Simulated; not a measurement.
Valence configurations of neutral bohrium (all share [Rn]). Calculated with a radial shooting solver on a logarithmic mesh with Libxc functionals: Dirac Kohn-Sham, PBE, spin-unpolarised, spherical densities, finite nucleus; open shells fill j = l - 1/2 first; Fermi nuclear charge, rms radius 5.97 fm (estimated from 0.836 A^(1/3) + 0.57 fm). Energies are relative to 5f14 6d5 7s2; eigenvalues in eV.

valence,E (eV),e(5f5/2),e(5f7/2),e(6d3/2),e(6d5/2),e(7p1/2)
5f14 6d5 7s2,0.000,-37.031,-32.952,-5.018,-3.435,-
5f14 6d4 7s2 7p1,1.598,-39.472,-35.390,-6.760,-,-3.039
5f14 6d5.5 7s1.5,1.832,-36.505,-32.426,-4.713,-3.168,-
5f14 6d3 7s2 7p2,5.891,-42.468,-38.380,-8.743,-,-3.874
5f14 6d4 7s1 7p2,6.873,-40.631,-36.548,-7.701,-,-3.573
5f13.5 6d4.5 7s2 7p1,17.371,-42.432,-38.286,-7.386,-5.544,-3.100
5f13 6d6 7s2,31.903,-42.792,-38.584,-6.109,-4.287,-
5f13 6d5 7s2 7p1,34.341,-45.395,-41.185,-8.002,-6.042,-3.153
5f13 6d8,38.507,-40.573,-36.368,-4.774,-3.109,-
5f13 6d5 7s1 7p2,39.869,-46.545,-42.334,-8.959,-6.952,-3.692

NIST lists [Rn] 5f14 6d5 7s2 as the ground configuration; this level of theory agrees among the configurations tried. The energies are those of spherical spin-averaged densities, not of single terms.

Run times: 10 timed runs behind this took 0.24 to 0.28 s of wall time each (median 0.26 s), on one thread (processor not recorded).
